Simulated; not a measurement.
Task: Coulomb parameter of the 3d shell of the cobalt ion Co2+ in the model configuration [Ar] 3d5.5 4s1.5, as a second difference U = [E(n + 0.5) + E(n - 0.5) - 2 E(n)] / (0.5)^2 with all orbitals relaxed. "Bare": the charge of the atom changes with n. "Screened": the 4s shell takes up the change at fixed total charge, which measures U(3d,3d) + U(4s,4s) - 2 U(3d,4s). Calculated with a radial shooting solver on a logarithmic mesh with Libxc functionals: scalar-relativistic Kohn-Sham, r2SCAN, spin-unpolarised, spherical densities, finite nucleus; meta-GGA in the generalised Kohn-Sham scheme; Fermi nuclear charge, rms radius 3.7875 fm. Estimate both.

Result: U(bare) = 18.682 eV, U(screened by 4s) = 4.643 eV, against the Slater integral F0(3d,3d) = 27.039 eV with frozen orbitals.

Cost: 5 timed runs behind this took 0.11 s of wall time each, on one thread (processor not recorded).
